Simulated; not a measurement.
Db XV, configuration [Rn] 5f5. All-electron calculation, Dirac Kohn-Sham, exchange-only PBE, spin-unpolarised, spherical densities, finite nucleus; open shells fill j = l - 1/2 first; Fermi nuclear charge, rms radius 5.96 fm (estimated from 0.836 A^(1/3) + 0.57 fm). Program: a radial shooting solver on a logarithmic mesh with Libxc functionals.

Normalised radial functions P(r) = r R(r) (large component), r in bohr:

r            5d3/2    5f5/2
0.0004774   0.0000   0.0000
0.0006317   0.0001   0.0000
0.0008425   0.0001   0.0000
0.001115    0.0002   0.0000
0.001487    0.0004   0.0000
0.001967    0.0008   0.0000
0.002624    0.0014   0.0000
0.003472    0.0026   0.0000
0.004593    0.0049   0.0000
0.006127    0.0094   0.0001
0.008106    0.0178   0.0002
0.01081     0.0339   0.0007
0.01431     0.0627   0.0017
0.01908     0.1146   0.0045
0.02525     0.1973   0.0111
0.0334      0.3189   0.0264
0.04455     0.4742   0.0615
0.05895     0.6047   0.1303
0.07862     0.6087   0.2568
0.104       0.3578   0.4398
0.1387     -0.1843   0.6475
0.1836     -0.7350   0.7494
0.2429     -0.8287   0.5868
0.324      -0.1519   0.0556
0.4286      0.8804  -0.6608
0.5717      1.4793  -1.2130
0.7564      1.2394  -1.2610
1.009       0.6078  -0.8739
1.335       0.1767  -0.4079
1.766       0.0269  -0.1174
2.356       0.0016  -0.0169
3.117       0.0000  -0.0011

5d3/2: eigenvalue -472.37 eV, 2 radial nodes at r = 0.127, 0.338 bohr, <r> = 0.636 bohr, 90 % of the charge inside 0.912 bohr. 5f5/2: eigenvalue -292.59 eV, 1 radial node at r = 0.332 bohr, <r> = 0.749 bohr, 90 % of the charge inside 1.11 bohr.

Time and hardware: the run behind this took 0.19 s of wall time on one thread (processor not recorded).
